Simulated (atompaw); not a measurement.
# Pseudopotential generation for gadolinium: PAW (atompaw), LDA (PW92), scalar-relativistic.

atompaw 4.2.0.5 input, output lines left out:

```
Gd 64
LDA-PW scalarrelativistic loggrid 2001 logderivrange -6 5 276
6 6 5 4 0 0
6 1 0
5 2 1
4 3 7
0 0 0
c
c
c
c
v
v
c
c
c
v
v
c
c
v
v
3
3.00 2.60 2.60 2.75
n
n
y
3.85
n
y
2.7
n
bloechl besselshape
4 1 ultrasoft
```

All-electron outer shells of the reference configuration (LDA (PW92), scalar-relativistic, ld1.x):

```tsv
shell	level (eV)	outermost node (bohr)	outermost maximum (bohr)
4p	-275.80	0.29	0.54
4d	-147.58	0.27	0.56
5s	-49.87	0.65	1.20
5p	-27.37	0.70	1.35
4f	-8.90	–	0.56
6s	-4.27	1.60	3.33
5d	-2.69	0.79	1.97
6p	-1.39	1.92	4.55
```

Calculated quality:

* Cutoffs needed: 30 Ry and 35 Ry (the cutoffs (Ry, on a coarse ladder) from which the occupation-weighted sum of valence levels, in a spherical-Bessel basis at the reference potential, stays within 10 and 1 mRy of its value at 400 Ry)
* Ghost test: no extra level below or beside the all-electron valence levels (s, p, d, f tested) (spherical-Bessel basis up to 400 Ry, 20 bohr box)
* Lowest eigenvalue of the overlap operator: 0.49 (s channel)
* Overlap eigenvalues printed by atompaw (projector basis): 0.227, 0.357, 0.388, 1.03, 2.81, 3.4, 9.21, 179
* Share of each valence orbital outside the PAW sphere: 5s 0 %, 6s 74 %, 5p 2 %, 6p 93 %, 5d 36 %, 4f 0 %

Generation and tests took about 14 s on one core of a shared server CPU.
